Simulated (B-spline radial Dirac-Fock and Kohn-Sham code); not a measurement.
# Magnetic form factor of the 4f shell of Ac³³⁺

System: actinium as Ac³³⁺, configuration 1s2 2s2 2p6 3s2 3p6 3d10 4s2 4p6 4d10 4f10.

Calculated with an atomic code on a B-spline grid, using configuration-average Dirac-Fock orbitals. ⟨j_K⟩ is the integral of the 4f radial density with the spherical Bessel function j_K(4πsr), s = sin θ/λ.

Hund's rules give S = 2, L = 6, J = 8 for 4f10, so g = 1.250, and the dipole approximation is F = ⟨j0⟩ + C₂⟨j2⟩ with C₂ = (2 − g)/g = 0.600.

```tsv
s (Å⁻¹)	⟨j0⟩	⟨j2⟩	⟨j4⟩	⟨j6⟩	F (dipole)
0	1.0000	0.0000	0.0000	0.0000	1.0000
0.05	0.9975	0.0010	0.0000	0.0000	0.9981
0.1	0.9900	0.0040	0.0000	0.0000	0.9924
0.15	0.9776	0.0089	0.0000	0.0000	0.9830
0.2	0.9606	0.0156	0.0001	0.0000	0.9700
0.25	0.9391	0.0240	0.0002	0.0000	0.9535
0.3	0.9134	0.0340	0.0005	0.0000	0.9338
0.35	0.8840	0.0452	0.0009	0.0000	0.9111
0.4	0.8512	0.0575	0.0015	0.0000	0.8857
0.45	0.8155	0.0706	0.0023	0.0000	0.8579
0.5	0.7773	0.0844	0.0034	0.0001	0.8279
0.6	0.6953	0.1127	0.0065	0.0002	0.7630
0.7	0.6091	0.1405	0.0110	0.0006	0.6934
0.8	0.5221	0.1661	0.0171	0.0011	0.6218
0.9	0.4375	0.1881	0.0247	0.0021	0.5504
1	0.3578	0.2055	0.0335	0.0034	0.4811
1.1	0.2847	0.2179	0.0433	0.0053	0.4155
1.2	0.2196	0.2252	0.0536	0.0078	0.3547
1.4	0.1148	0.2251	0.0744	0.0147	0.2499
1.6	0.0427	0.2097	0.0925	0.0236	0.1685
```

Radial moments of the shell: ⟨r²⟩ = 0.1364, ⟨r⁴⟩ = 0.03067, ⟨r⁶⟩ = 0.01035 in powers of bohr.
